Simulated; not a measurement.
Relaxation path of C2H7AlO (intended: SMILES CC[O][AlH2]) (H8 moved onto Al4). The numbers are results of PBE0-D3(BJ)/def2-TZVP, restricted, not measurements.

```xyz
11

C     -1.8416     0.8623     0.0712
C     -0.7089    -0.1078     0.3709
O      0.3670     0.1590    -0.4936
Al     1.7612    -1.0144    -0.1445
H     -2.1781     0.7408    -0.9804
H     -2.6980     0.6608     0.7488
H     -1.4983     1.9073     0.2257
H      2.4965    -0.1914    -1.2612
H     -0.4064     0.0312     1.4343
H      2.8728    -0.6324     0.9362
H      1.8337    -2.4154    -0.9073
```
Charge 0, spin multiplicity 1.

Energy above the end point at the optimiser's evaluations (trial steps that it rejected included):

(evaluation, kcal/mol): (1, 86.81); (2, 33.78); (3, 21.79); (4, 6.52); (5, 3.18); (6, 1.82); (7, 1.17); (8, 0.50); (9, 0.40); (10, 0.03); (11, 0.19); (12, 0.01); (13, 0.01); (14, 0.00); (15, 0.00); (16, 0.00); (17, 0.00); (18, 0.00)

Distances along the way (Å):

| evaluation | C2–H8 | Al4–H8 |
|---|---|---|
| 1 | 3.60 | 1.57 |
| 4 | 3.92 | 1.59 |
| 7 | 3.88 | 1.59 |
| 11 | 3.70 | 1.59 |
| 14 | 3.70 | 1.60 |
| 18 | 3.70 | 1.60 |

Outcome: it keeps the bonding that the shown geometry already has, which is not the intended one; minimum (Cs). Another start of this set ends 29.9 kcal/mol lower at this level (the intended structure, SMILES CC[O][AlH2]; C1).
